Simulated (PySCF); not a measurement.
Run record for 3-methoxyphenol (`COc1cccc(O)c1`): X3LYP/def2-SVPD, IEF-PCM dichloromethane, start guess vsap, full TDDFT, 6 singlets.

Method: TDDFT X3LYP/def2-SVPD, vertical, IEF-PCM dichloromethane (non-equilibrium linear response), core orbitals frozen in the response (PySCF 2.14.0, density-fitted response routines). Geometry: GFN2-xTB. A driver script takes a list of jobs; this job's settings line and coordinates (Å) are shown.

Command:
```bash
OMP_NUM_THREADS=1 python probes_run.py task.json out
```

Input:
```
{"job": {"kind": "uv", "xc": "X3LYP", "basis": "def2-SVPD", "solvent": "dichloromethane", "nstates": 6, "ntriplets": 5, "tda": false, "scf": {"guess": "vsap"}}, "charge": 0, "multiplicity": 1}
C      2.773089    -0.629056    -0.065589
O      1.983209     0.482934    -0.410646
C      0.636908     0.406041    -0.229930
C     -0.090340     1.543772    -0.588967
C     -1.460067     1.560773    -0.444114
C     -2.131464     0.457700     0.058061
C     -1.411086    -0.671518     0.417182
O     -2.014685    -1.784815     0.918662
C     -0.027204    -0.702198     0.274423
H      2.688747    -0.867557     0.999627
H      2.506878    -1.510977    -0.657226
H      3.799331    -0.341798    -0.289854
H      0.444468     2.395155    -0.976853
H     -2.018189     2.441590    -0.723938
H     -3.206772     0.472752     0.171261
H     -2.966645    -1.638095     0.971301
H      0.486825    -1.602673     0.566690
```

Output:
```
final grid: 143848 points
cycle   1  E = -419.2962047924  dE =  9.301e-01  |g| = 2.926e+00  |ddm| = 2.758e+01
cycle   2  E = -418.7525546467  dE =  5.437e-01  |g| = 3.362e+00  |ddm| = 3.584e+01
cycle   3  E = -421.3929046764  dE = -2.640e+00  |g| = 7.380e-01  |ddm| = 2.815e+01
cycle   4  E = -421.4828512014  dE = -8.995e-02  |g| = 4.621e-01  |ddm| = 4.026e+00
cycle   5  E = -421.5385956010  dE = -5.574e-02  |g| = 4.095e-02  |ddm| = 1.360e+00
cycle   6  E = -421.5388446886  dE = -2.491e-04  |g| = 2.704e-02  |ddm| = 2.580e-01
cycle   7  E = -421.5390345333  dE = -1.898e-04  |g| = 5.026e-03  |ddm| = 7.361e-02
cycle   8  E = -421.5390401456  dE = -5.612e-06  |g| = 1.985e-03  |ddm| = 2.758e-02
cycle   9  E = -421.5390411289  dE = -9.833e-07  |g| = 2.855e-04  |ddm| = 5.816e-03
cycle  10  E = -421.5390411478  dE = -1.894e-08  |g| = 1.840e-04  |ddm| = 1.090e-03
cycle  11  E = -421.5390411548  dE = -6.938e-09  |g| = 3.212e-05  |ddm| = 3.654e-04
cycle  12  E = -421.5390411551  dE = -3.106e-10  |g| = 7.625e-06  |ddm| = 9.956e-05
converged SCF energy = -421.5390411551

Static polarisability (au): isotropic 120.472, principal 74.488 134.431 152.498

Singlet excitations
state   eV       nm        f      main configurations
  1   5.0530    245.4   0.04926   H->L 0.79, H-1->L+1 0.20
  2   5.6947    217.7   0.10289   H->L+1 0.79, H-1->L 0.19
  3   5.7116    217.1   0.00064   H->L+2 0.96
  4   6.1330    202.2   0.00862   H->L+3 0.89
  5   6.2914    197.1   0.38281   H-1->L 0.77, H->L+1 0.17
  6   6.3967    193.8   0.00169   H->L+4 0.91

Triplet excitations (Tamm-Dancoff, eV): 4.0692 4.2604 4.6954 5.2530 5.6462
```

H and L stand for HOMO and LUMO; the number after each pair is its weight.

**Question.** Give the mean polarisability as a volume in Å³, and the ratio of the largest to the smallest principal value.

**Answer.** 120.472 au × 0.148185 = 17.85 Å³; 152.498/74.488 = 2.05.

**Question.** Give S1 in cm⁻¹ and kJ/mol.

**Answer.** 5.0530 eV × 8065.54 = 40755 cm⁻¹; × 96.485 = 487.5 kJ/mol.

In short: SCF converged in 12 cycles with 250 basis and 883 fitting functions; HOMO -6.15 eV, LUMO -0.16 eV; lowest singlet 5.05 eV; lowest triplet 4.07 eV (Tamm–Dancoff); mean polarisability 120.5 au.

Geometry: GFN2-xTB, one conformer.

**Question.** How long does this job take on one thread, Intel Xeon at 2.50 GHz (x86_64), shared host with 64 logical CPUs at a one-minute load of 55? And the peak memory of the process?

**Answer.** About 2.5 min, with 1.1 GiB resident at the peak, the Python interpreter and its libraries included.

Conformer computed: `[CH3:1][O:2][c:3]1[cH:4][cH:5][cH:6][c:7]([OH:8])[cH:9]1`: C1–O2–C3–C4 180°, H–O8–C7–C6 0°.
